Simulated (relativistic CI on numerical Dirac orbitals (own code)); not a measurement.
## Electric-dipole transitions in Og⁸²⁺

Computed by Dirac-Coulomb-Breit CI, separate exchange-only KLI orbitals for each configuration, model QED (radiative potential, 1s self-energy scaled to tabulated hydrogen-like ionisation energies up to Z = 110 and extrapolated), unscaled Slater integrals (own radial code, finite nucleus).

Configurations in the expansion (outside the closed core [Ar] 3d10): 4s2 4p6, 4s2 4p5 4d, 4s2 4p5 4f, 4s 4p6 4d, 4s 4p6 4f, 4s2 4p5 5s, 4s2 4p5 5p, 4p6 4d 4f, 4s2 4p5 5d, 4s 4p6 5s, 4s2 4p5 5f, 4s2 4p5 5g, 4s 4p6 5p, 4s2 4p5 6s, 4s 4p6 5d, 4p6 4f 5s, 4s2 4p5 6p, 4s 4p6 5f, 4s2 4p5 6d, 4s 4p6 5g, 4s2 4p5 6f, 4p6 4d2, 4p5 4d3, 4p5 4d2 4f, 4p5 4d2 5s, 4p5 4d2 5p, 4p6 4f2, 4p5 4d 4f2, 4p5 4f3, 4p5 4f2 5s, 4p5 4f2 5p, 4p6 4d 5s, 4p5 4d 4f 5s, 4p5 4d 5s2, 4p5 4d 5s 5p. Double excitations out of closed p, d and f shells are left out; levels of such configurations are missing from the list, as are those of other unlisted configurations, and high levels can miss mixing partners. These lack a partner that the ground configuration has and come out too high: 4s2 4p5 5d, 4s2 4p5 5f, 4s2 4p5 5g, 4s2 4p5 6s, 4s2 4p5 6p.

```csv
λ vac (nm),Lower,Upper,A (s⁻¹),gf,Branching (%)
0.42097,4s2 4p5 4d 3D°_2 [5],4s2 4p5 5f 3F_3 [53],1.03e+14,1.91e+00,73.3
0.42123,4s2 4p5 4d 3F°_3 [4],4s2 4p5 5f 3G_4 [51],1.28e+14,3.07e+00,91.9
0.44759,4s2 4p5 4d 3F°_4 [6],4s2 4p5 5f 3G_5 [54],1.42e+14,4.69e+00,99.6
0.44769,4s2 4p5 4d 3F°_3 [21],4s2 4p5 5f 3G_4 [194],1.42e+14,3.84e+00,99.6
0.44778,4s2 4p5 4d 1D°_2 [7],4s2 4p5 5f 1F_3 [56],1.17e+14,2.46e+00,81.5
0.44893,4s2 4p5 4d 3D°_3 [8],4s2 4p5 5f 3F_4 [57],1.26e+14,3.42e+00,88.6
0.49221,4s2 4p5 4f 3G_3 [28],4s2 4p5 5g 3H°_4 [232],2.44e+14,7.98e+00,96.0
0.49311,4s2 4p5 4f 3D_1 [10],4s2 4p5 5g 3F°_2 [60],2.04e+14,3.72e+00,76.2
0.49390,4s2 4p5 4f 3D_2 [12],4s2 4p5 5g 3F°_3 [62],1.93e+14,4.94e+00,73.6
0.49400,4s2 4p5 4f 3G_4 [11],4s2 4p5 5g 3H°_5 [61],2.43e+14,9.78e+00,96.0
0.49415,4s2 4p5 4f 3F_3 [13],4s2 4p5 5g 3G°_4 [63],2.17e+14,7.17e+00,85.1
0.49431,4s2 4p5 4f 3F_2 [29],4s2 4p5 5g 3G°_3 [237],2.30e+14,5.91e+00,89.7
0.50361,4s2 4p5 4f 3G_4 [33],4s2 4p5 5g 3H°_5 [252],2.46e+14,1.03e+01,99.6
0.50367,4s2 4p5 4f 3D_3 [32],4s2 4p5 5g 3F°_4 [251],2.39e+14,8.17e+00,94.3
0.50461,4s2 4p5 4f 3G_5 [14],4s2 4p5 5g 3H°_6 [64],2.46e+14,1.22e+01,99.6
0.50469,4s2 4p5 4f 1F_3 [15],4s2 4p5 5g 1G°_4 [65],2.25e+14,7.73e+00,88.6
0.50530,4s2 4p5 4f 3F_4 [16],4s2 4p5 5g 3G°_5 [67],2.30e+14,9.70e+00,92.8
0.50569,4s2 4p5 4f 1D_2 [17],4s2 4p5 5g 1F°_3 [66],2.23e+14,5.97e+00,88.2
0.58094,4s2 4p6 1S_0 [1],4s2 4p5 5s 1P°_1 [27],7.66e+13,1.16e+00,99.9
0.75226,4s2 4p6 1S_0 [1],4s2 4p5 4d 3D°_1 [19],8.70e+13,2.22e+00,100.0
0.79753,4s2 4p5 4d 1D°_2 [7],4s 4p6 4d 1D_2 [25],3.94e+13,1.88e+00,39.9
0.80165,4s2 4p5 4d 3F°_3 [4],4s 4p6 4d 3D_2 [23],6.89e+13,3.32e+00,68.9
0.80269,4s2 4p5 4f 3G_4 [11],4s 4p6 4f 3F°_3 [35],6.42e+13,4.34e+00,63.7
0.80286,4s2 4p5 4f 3G_5 [14],4s 4p6 4f 3F°_4 [36],6.17e+13,5.37e+00,62.3
0.80297,4s2 4p5 4d 3F°_4 [6],4s 4p6 4d 3D_3 [24],6.23e+13,4.21e+00,63.6
0.81086,4s2 4p5 4d 3D°_3 [8],4s 4p6 4d 3D_3 [24],2.70e+13,1.86e+00,27.6
1.7632,4s2 4p5 5s 3P°_2 [26],4s2 4p5 5p 3D_3 [39],1.30e+13,4.25e+00,29.2
2.1003,4s2 4p5 4d 3F°_3 [4],4s2 4p5 4f 3G_4 [11],2.78e+12,1.66e+00,98.1
2.1118,4s2 4p6 1S_0 [1],4s2 4p5 4d 1P°_1 [9],8.06e+12,1.62e+00,100.0
2.7625,4s2 4p5 4d 3F°_4 [6],4s2 4p5 4f 3G_5 [14],1.33e+12,1.67e+00,100.0
```

Terms are leading LS components. Brackets give the number of a level in order of energy, since labels repeat. The list gives strong lines, with weight on those to low levels, without lines whose two gauges differ by over a factor of 2.5, among the lowest 400 of 2891 levels, so that lines to higher ones, which can be the strongest, are missing. Levels whose partners in the same complex of configurations lie outside the list can be far off, and so can their lines. Rates are taken at the computed energies, electric ones in the length gauge.

At this charge energies of transitions that change n are usually good to better than 1 %, and those within a shell (Δn = 0) to a few per cent.

LS names give the leading component of a level, which can be under half, so a name can repeat, a term be missing and a line seem to break the LS rules.

The run behind this took 4.1 s of wall time on one thread of AMD EPYC 7R13 (Zen 3). The host was shared, so the time is rough.
